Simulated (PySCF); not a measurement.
C2H7FSi3, SMILES F[SiH2][Si@H]1C=C[SiH2]1. Heavy atoms are numbered as in [F:1][SiH2:2][Si@H:3]1[CH:4]=[CH:5][SiH2:6]1. Hydrogens are named by the atom that carries them.

Coordinates come from a PBE0-D3(BJ)/def2-SVP optimisation. The structure was generated by enumeration; whether it is a known compound was not checked. One conformer was computed; it need not be the lowest.

Computed with r2SCAN/def2-TZVP in PySCF.

ESP charges are fitted to the potential on shells at 1.4 to 2.0 van der Waals radii. Atomic charges (e), one atom of each kind:

| atom | Mulliken | Löwdin | IAO | meta-Löwdin | ESP fit |
|---|---|---|---|---|---|
| F1 | -0.34 | -0.03 | -0.54 | -0.51 | -0.24 |
| Si2 (SiH2) | 0.45 | 0.11 | 0.83 | 0.71 | 0.38 |
| Si3 (SiH) | 0.09 | 0.13 | 0.28 | 0.22 | 0.06 |
| C4 (CH) | -0.21 | -0.25 | -0.38 | -0.30 | -0.22 |
| C5 (CH) | -0.21 | -0.26 | -0.39 | -0.31 | -0.21 |
| Si6 (SiH2) | 0.18 | 0.23 | 0.48 | 0.37 | 0.19 |
| H on Si2 | -0.05 | -0.04 | -0.14 | -0.10 | -0.07 |
| H on Si3 | -0.03 | -0.02 | -0.09 | -0.07 | -0.02 |
| H on C4 | 0.11 | 0.12 | 0.15 | 0.12 | 0.15 |
| H on C5 | 0.11 | 0.12 | 0.15 | 0.12 | 0.15 |
| H on Si6 | -0.03 | -0.03 | -0.11 | -0.08 | -0.05 |

Computed Mayer and Wiberg (Löwdin basis) orders of the bonds:
```tsv
bond	Mayer	Wiberg
F1–Si2	1.05	1.69
Si2–Si3	0.94	1.09
Si3–C4	0.92	1.10
C4–C5	1.78	2.04
Si3–Si6	0.94	1.02
C5–Si6	0.97	1.12
```
